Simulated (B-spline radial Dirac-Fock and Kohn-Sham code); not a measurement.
Am: photoemission with 461 eV photons

System: the Am atom, [Rn] 5f7 7s2.

Input file task.json (cfg lists n, l and occupation; rrms is the nuclear radius in fm):

```json
{"items": [{
  "Z": 95,
  "q": 0,
  "cfg": [[1, 0, 2], [2, 0, 2], [2, 1, 6], [3, 0, 2], [3, 1, 6], [3, 2, 10], [4, 0, 2], [4, 1, 6], [4, 2, 10], [4, 3, 14], [5, 0, 2], [5, 1, 6], [5, 2, 10], [5, 3, 7], [6, 0, 2], [6, 1, 6], [7, 0, 2]],
  "A": 243,
  "rrms": 5.9048,
  "do": ["binding", "quiet", "photo"],
  "hv": [86.6, 86.8, 192.0, 197.0, 207.0, 276.0, 277.0, 424.0, 461.0, 483.0, 700.0, 1800.0, 2120.0, 4310.0, 7180.0, 7240.0, 9520.0, 12000.0, 15300.0, 23600.0, 26000.0, 33000.0, 33400.0]
}]}
```

Launch: `python xray_run.py task.json out`

These are calculated numbers from a radial finite-basis atomic code; the model is a relativistic central-field model (Hartree-Slater potential of the initial state, Latter tail, multipole expansion of the photon field, Dirac-Fock thresholds). The asymmetry parameter β is from the dipole term alone. Kinetic energies are from the vacuum level. Open shells are spread statistically over j, without multiplet splitting.

The last column is dσ/dΩ = σ/(4π) · [1 − (β/2) P₂(cos θ)] at θ = 0° from the beam of unpolarised light.

```
subshell  electrons  binding (eV)  kinetic (eV)  σ (kb)      β  dσ/dΩ (kb/sr)
   4f7/2          8         452.8          8.25    77.5   0.18           5.62
      5s          2         376.0         85.00    41.6   0.54           2.42
   5p1/2          2         303.1         157.9    38.9   0.18           2.82
   5p3/2          4         236.0         225.0     156  -0.06           12.8
   5d3/2          4         126.7         334.3    89.0  -0.60           9.23
   5d5/2          6         116.6         344.4     157  -0.08           13.0
   5f5/2          3          5.48         455.5    87.9   0.31           5.92
   5f7/2          4          4.30         456.7     117   0.37           7.54
      6s          2         58.20         402.8    12.3   1.13          0.424
   6p1/2          2         35.03         426.0    7.44   0.07          0.572
   6p3/2          4         24.10         436.9    27.7   0.43           1.73
      7s          2          5.00         456.0    1.09   1.20         0.0346
```

Branching ratios of the spin-orbit partners (statistical value in brackets): 5p 4.02 (2.00), 5d 1.77 (1.50), 5f 1.33 (1.33), 6p 3.73 (2.00).

Run: 6.1 s of CPU time on 1 thread of Intel(R) Xeon(R) Platinum 8375C CPU @ 2.90GHz (shared host), peak memory 0.46 GiB.
